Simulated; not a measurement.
Species: Bh II. Configuration: [Rn] 5f14 6d4 7s2. Calculated with a radial shooting solver on a logarithmic mesh with Libxc functionals: scalar-relativistic Kohn-Sham, r2SCAN, spin-unpolarised, spherical densities, finite nucleus; meta-GGA in the generalised Kohn-Sham scheme; Fermi nuclear charge, rms radius 5.97 fm (estimated from 0.836 A^(1/3) + 0.57 fm); hard spherical wall at 15 bohr.

Normalised radial functions P(r) = r R(r), r in bohr:

r              5p       7s
0.001231   0.0151   0.0480
0.001709   0.0248   0.0548
0.002353   0.0401   0.0603
0.003241   0.0643   0.0630
0.004499   0.1028   0.0606
0.006195   0.1589   0.0502
0.008532   0.2373   0.0289
0.01184    0.3387  -0.0055
0.01631    0.4407  -0.0469
0.02264    0.5000  -0.0827
0.03118    0.4328  -0.0861
0.04294    0.1612  -0.0351
0.05961   -0.3024   0.0626
0.08209   -0.6610   0.1254
0.113     -0.4773   0.0565
0.1569     0.3586  -0.1177
0.2161     0.9584  -0.1521
0.3        0.2945   0.0815
0.4131    -1.0890   0.2373
0.569     -1.6020  -0.0143
0.7898    -0.9542  -0.3453
1.088     -0.2825  -0.2027
1.51      -0.0373   0.3174
2.079     -0.0021   0.6830
2.864     0.0000   0.6523
3.975     0.0000   0.3599
5.474     0.0000   0.1135
7.539     0.0000   0.0181
10.47      0.0000   0.0011

5p: eigenvalue -406.70 eV, 3 radial nodes at r = 0.0486, 0.139, 0.322 bohr, <r> = 0.571 bohr, 90 % of the charge inside 0.808 bohr. 7s: eigenvalue -15.171 eV, 6 radial nodes at r = 0.0113, 0.0488, 0.126, 0.273, 0.562, 1.25 bohr, <r> = 2.69 bohr, 90 % of the charge inside 3.88 bohr.

The run behind this took 0.19 s of wall time on one thread (processor not recorded).
